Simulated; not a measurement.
A set of 12 reactions (redistribution), with CCSD(T)/CBS values in kJ/mol:

```json
{"reaction": "`[BH2][Zn][OH]` + `[CH3][AlH][S][SiH3]` → `[BH2][Zn][S][SiH3]` + `[CH3][AlH][OH]`", "ΔE": "-75.6"}
{"reaction": "`C[SiH2]S[SiH2]Cl` + `BN([SiH3])C=C` → `BN([SiH3])[SiH2]Cl` + `C=CS[SiH2]C`", "ΔE": "10.5"}
{"reaction": "`[NH2][In]([NH2])[Cl]` + `C[CH2][SnH3]` → `C[CH2][In]([NH2])[Cl]` + `[NH2][SnH3]`", "ΔE": "9.1"}
{"reaction": "`NB[SiH2][SeH]` + `C[O][GeH2][Cl]` → `NB[SiH2]Cl` + `C[O][GeH2][SeH]`", "ΔE": "-24.6"}
{"reaction": "`BBC[SiH3]` + `C[SiH](F)[O][AlH2]` → `BBO[SiH](C)F` + `[AlH2][CH2][SiH3]`", "ΔE": "53.8"}
{"reaction": "`OB(F)O[SiH3]` + `[CH3][GaH][SiH3]` → `OB([SiH3])O[SiH3]` + `[CH3][GaH][F]`", "ΔE": "71.5"}
{"reaction": "`C[Si](C)(C)Cl` + `[F][Y]([Cl])[Cl]` → `C[Si](C)(Cl)Cl` + `[CH3][Y]([F])[Cl]`", "ΔE": "149.8"}
{"reaction": "`CC[Si]CC` + `[SiH3][O][AlH][O][SiH3]` → `CC[Si]O[SiH3]` + `C[CH2][AlH][O][SiH3]`", "ΔE": "16.5"}
{"reaction": "`[SH][Mg][SH]` + `F[C@@H]1[NH][Ge@@H]1[F]` → `[F][Mg][SH]` + `[F][Ge@H]1[NH][C@@H]1S`", "ΔE": "-78.1"}
{"reaction": "`[SiH3]S[SiH2]S[SiH3]` + `C#C[SiH2]S` → `C#C[SiH2]S[SiH3]` + `[SiH3]S[SiH2]S`", "ΔE": "4.6"}
{"reaction": "`BOCC` + `NBBF` → `CCOBF` + `BBN`", "ΔE": "-9.7"}
{"reaction": "`C[O][GeH]([CH3])[SeH]` + `CC(C)(C)[NH][Zr]([F])([F])[F]` → `C[O][GeH]([CH3])[NH]C(C)(C)C` + `[F][Zr]([F])([F])[SeH]`", "ΔE": "30.3"}
```

Program: an electronic-structure code. Geometries: PBE0-D4/def2-TZVP. ΔE: electronic, gas phase. CBS: MP2 limit from def2 TZ/QZ plus the TZ coupled-cluster correction, frozen cores. Functionals use def2-TZVPP. B3LYP here is the variant with VWN-RPA as its local correlation; programs differ in this. Elements past krypton have def2 core potentials. For Ga, Ge, In, Mg, Se, Sn, Y, Zr outer-core shells are correlated without core-valence functions, which leaves a few kJ/mol of doubt a bond. Scalar relativity is left out up to krypton. One conformer a species, not always the lowest.

Question: Give the mean, mean absolute and largest difference (level minus CCSD(T)/CBS, kJ/mol) for: B3LYP-D4, ωB97X-V, B2PLYP, PBE, r2SCAN, PBE0, B3LYP, HF/def2-TZVPP, MP2/def2-TZVPP, CCSD/def2-TZVPP, MP2/def2-QZVPP, SCS-MP2/def2-QZVPP, HF/CBS(def2), MP2/CBS(def2). (An estimate is asked.)

Answer: The calculation gave: 
```json
{"level": "B3LYP-D4", "mean": "0.0", "mean absolute": "2.8", "largest": "9.0"}
{"level": "ωB97X-V", "mean": "0.2", "mean absolute": "3.0", "largest": "13.4"}
{"level": "B2PLYP", "mean": "-0.2", "mean absolute": "1.9", "largest": "7.1"}
{"level": "PBE", "mean": "0.9", "mean absolute": "5.6", "largest": "18.1"}
{"level": "r2SCAN", "mean": "1.2", "mean absolute": "3.8", "largest": "17.1"}
{"level": "PBE0", "mean": "1.6", "mean absolute": "4.6", "largest": "19.2"}
{"level": "B3LYP", "mean": "-0.1", "mean absolute": "3.3", "largest": "14.8"}
{"level": "HF/def2-TZVPP", "mean": "1.2", "mean absolute": "8.9", "largest": "24.9"}
{"level": "MP2/def2-TZVPP", "mean": "-0.4", "mean absolute": "1.7", "largest": "-5.9"}
{"level": "CCSD/def2-TZVPP", "mean": "0.7", "mean absolute": "2.1", "largest": "8.5"}
{"level": "MP2/def2-QZVPP", "mean": "-0.9", "mean absolute": "2.3", "largest": "-12.0"}
{"level": "SCS-MP2/def2-QZVPP", "mean": "-1.1", "mean absolute": "2.2", "largest": "-8.3"}
{"level": "HF/CBS(def2)", "mean": "0.5", "mean absolute": "8.4", "largest": "19.2"}
{"level": "MP2/CBS(def2)", "mean": "-0.9", "mean absolute": "2.5", "largest": "-13.4"}
```

The largest T1 diagnostic in the set is 0.017, for `[BH2][Zn][OH]` (customary mark 0.02).

CCSD(T)/CBS is a level of theory with its own doubt, and the functionals carry their triple-zeta basis error, so these figures describe this set and don't rank the functionals.

Wall times of runs on species here (4 to 26 atoms): PBE0-D4/def2-TZVPP single point (48 runs), 0.55 to 23 s each on 2 to 6 threads, plus one NVIDIA H100 GPU for 6 of the runs; B3LYP-D4/def2-TZVPP single point (48 runs), 0.7 to 23 s each on 2 to 6 threads, plus one NVIDIA H100 GPU for 6 of the runs; MP2/def2-QZVPP single point (44 runs), 3.9 to 46 s each on 2 to 6 threads, plus one NVIDIA H100 GPU for 7 of the runs; PBE0-D4/def2-TZVP relaxation (48 runs), 4.3 s to 3.7 min each on 2 to 6 threads, plus one NVIDIA H100 GPU for 7 of the runs; CCSD(T)/def2-TZVPP single point (46 runs), 1.9 s to 18 min each on 2 to 6 threads, plus one NVIDIA H100 GPU for 8 of the runs; PBE0-D4/def2-TZVP vibrational analysis (34 runs), 8 s to 4.7 min each on 2 to 4 threads, plus one NVIDIA H100 GPU for one of the runs. They ran on various AMD EPYC, Arm Neoverse and Intel Xeon processors (where recorded). Some hosts and some GPUs were shared, so the times are rough. The program was a development build.
